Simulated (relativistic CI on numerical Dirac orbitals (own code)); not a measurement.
## Sensitivity of the levels of Mc72+ to α and to the nuclear radius

Computed by Dirac-Coulomb-Breit CI, orbitals from a KLI potential per configuration, derivatives by finite differences, unscaled Slater integrals, QED left out (own radial code, finite nucleus).

Configuration list (outside the closed core [Ar] 3d10): 4s²4p⁶4d⁷, 4s²4p⁶4d⁶4f, 4s²4p⁵4d⁸, 4s²4p⁴4d⁹, 4s4p⁶4d⁸, 4s²4p⁶4d⁶5s, 4p⁶4d⁹, 4s4p⁵4d⁹. Levels of other configurations are missing.

With x = (α/α₀)² − 1 an excitation energy changes as ω = ω₀ + qx; K = 2q/ω₀ is the relative enhancement. Terms are leading LS components, so labels can repeat. The field-shift factor is F = δν/δ⟨r²⟩ for the transition from the lowest level.

Lowest level 4s²4p⁶4d⁷ ⁴F9/2.

```csv
Level,ω₀ (cm⁻¹),q (cm⁻¹),K,F (GHz/fm²)
4s²4p⁶4d⁷ ²P3/2,72620,7309,0.201,-5.94
4s²4p⁶4d⁷ ²D5/2,122712,11050,0.18,6.47
4s²4p⁶4d⁷ ⁴F7/2,1392117,1.491e+06,2.14,546
4s²4p⁶4d⁷ ⁴F9/2,1431203,1.485e+06,2.08,548
4s²4p⁶4d⁷ ⁴P3/2,1449499,1.495e+06,2.06,549
4s²4p⁶4d⁷ ⁴P5/2,1466539,1.497e+06,2.04,548
4s²4p⁶4d⁷ ²P1/2,1469128,1.495e+06,2.04,536
4s²4p⁶4d⁷ ²H11/2,1485355,1.482e+06,2,556
4s²4p⁶4d⁷ ²F7/2,1528712,1.492e+06,1.95,552
4s²4p⁶4d⁷ ²F5/2,1543433,1.49e+06,1.93,553
4s²4p⁶4d⁷ ²D3/2,1656249,1.498e+06,1.81,561
4s²4p⁶4d⁷ ⁴F5/2,2824841,2.982e+06,2.11,1090
4s²4p⁶4d⁷ ⁴P3/2,2851373,2.987e+06,2.09,1090
4s²4p⁶4d⁷ ²H9/2,2884093,2.975e+06,2.06,1100
4s²4p⁶4d⁷ ⁴P1/2,2885768,2.987e+06,2.07,1080
4s²4p⁶4d⁷ ²G7/2,2894465,2.976e+06,2.06,1090
4s²4p⁶4d⁷ ²D5/2,3042720,2.989e+06,1.96,1100
4s²4p⁶4d⁶4f ⁴G°9/2,3097242,27310,0.0176,734
4s²4p⁶4d⁶4f ⁴H°11/2,3141818,29490,0.0188,740
4s²4p⁶4d⁶4f ⁴F°7/2,3142520,35160,0.0224,740
4s²4p⁶4d⁶4f ⁴D°5/2,3165306,34130,0.0216,741
4s²4p⁶4d⁶4f ⁴D°3/2,3172088,32370,0.0204,741
4s²4p⁶4d⁶4f ⁴D°1/2,3174352,35700,0.0225,742
```

At this charge energies of transitions that change n are usually good to better than 1 %, and those within a shell (Δn = 0) to a few per cent.
